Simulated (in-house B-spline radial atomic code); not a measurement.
Radial electron density of Es40+, [Kr] 4d10 4f13. Level of theory: scalar-relativistic (X2C) LDA PW92, spin-polarised, spherical fractional occupations, Fermi nucleus of rms radius 5.85048 fm; calculated with a radial B-spline atomic code at the basis-set limit.

One-electron X2C: radii and densities carry no picture-change correction, so inner-shell <1/r> comes out high (for 1s by about 2 % at Z = 33, 5 % at 54, 10 % at 75, 30 % at 118) and <r> low.

Columns: r (bohr), 4πr²n(r) (electrons per bohr), bar.

```
0.000202     10.1 ##
0.000243    12.59 ###
0.000291     15.5 ###
0.000349       19 ####
 0.00042    23.27 #####
0.000504    28.26 ######
0.000605    34.17 ########
0.000726    41.09 #########
0.000871    49.13 ###########
 0.00105    58.64 #############
 0.00126    69.16 ################
 0.00151    80.79 ##################
 0.00181    93.45 #####################
 0.00217    106.8 ########################
 0.00261    120.7 ###########################
 0.00313    133.7 ##############################
 0.00376    145.4 #################################
 0.00451    154.3 ###################################
 0.00541    159.3 ####################################
  0.0065    159.7 ####################################
  0.0078      155 ###################################
 0.00937    146.3 #################################
  0.0112    136.2 ###############################
  0.0135      128 #############################
  0.0162    126.9 ############################
  0.0194    135.8 ##############################
  0.0233    154.8 ###################################
   0.028      178 ########################################
  0.0336      195 ############################################
  0.0404    196.3 ############################################
  0.0485    180.7 #########################################
  0.0582    160.6 ####################################
  0.0699    154.3 ###################################
  0.0839    169.1 ######################################
   0.101    188.2 ##########################################
   0.121    184.1 #########################################
   0.145    152.9 ##################################
   0.174    122.3 ###########################
   0.209    119.3 ###########################
   0.251    131.7 ##############################
   0.301    124.6 ############################
   0.362    87.68 ####################
   0.434     44.2 ##########
   0.521    15.25 ###
   0.626    3.425 #
   0.751   0.4821 
   0.902   0.0382 
    1.08 0.001649
```

On this grid the curve has 4 maxima, near 0.0065, 0.0404, 0.101, 0.251 bohr.

The 4f up radial function P(r) = rR(r), positive near the nucleus:

```
r (bohr)        P
  0.0162  0.00365
  0.0233  0.01251
  0.0336  0.04085
  0.0485   0.1229
  0.0699   0.3273
   0.101   0.7463
   0.145    1.359
   0.209     1.89
   0.301     1.84
   0.434    1.131
   0.626   0.3643
   0.902  0.04538
```

The calculation behind this took 0.21 s of wall time on one thread (processor not recorded).
